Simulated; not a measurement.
`BB[SiH2]C` + `F[SiH2]Cl` → `C[SiH2][SiH](F)Cl` + `BB`  (formal exchange of groups at the Si–B bond)

Program: an electronic-structure code. Geometries: PBE0-D4/def2-TZVP. ΔE: electronic, gas phase. CCSD(T)/CBS is the MP2 limit (def2-TZVPP, def2-QZVPP) plus CCSD(T) − MP2 in def2-TZVPP, frozen cores. This one scheme is used for every species. DFT in def2-TZVPP. B3LYP here is the variant with VWN-RPA as its local correlation; programs differ in this. One conformer a species, not always the lowest.

Is it downhill or uphill in electronic energy at CCSD(T)/CBS, and by how much? (Estimate.)

Computed: Nearly level: ΔE = -1.1 kJ/mol.

What do these levels give: PBE-D4, B3LYP-D4, B2PLYP, r2SCAN, HF/def2-TZVPP, MP2/CBS(def2)? (Best estimate.)

The program gave: PBE-D4 -2.4, B3LYP-D4 -4.8, B2PLYP -0.2, r2SCAN 1.5, HF/def2-TZVPP -4.2, MP2/CBS(def2) -1.2 kJ/mol.

Largest T1 diagnostic among the species: 0.013.

The D4 term adds −4.5 kJ/mol with B3LYP and −2.7 kJ/mol with PBE0; it sums over pairs of atoms, weighted by their polarisabilities, and B3LYP, whose exchange is more repulsive, gets the larger term. In def2-TZVPP, CCSD(T) changes the Hartree–Fock value by +4.9 kJ/mol (the triples alone add +0.6 kJ/mol) and MP2 changes it by +4.8 kJ/mol.

Wall times of runs on species here (5 to 12 atoms): PBE-D4/def2-TZVPP single point (4 runs), 0.8 to 4 s each; CCSD(T)/def2-TZVPP single point (4 runs), 2.3 s to 10 min each. They ran on 2 to 4 threads of various AMD EPYC and Arm Neoverse processors. The hosts were shared, so the times are rough. The program was a development build.
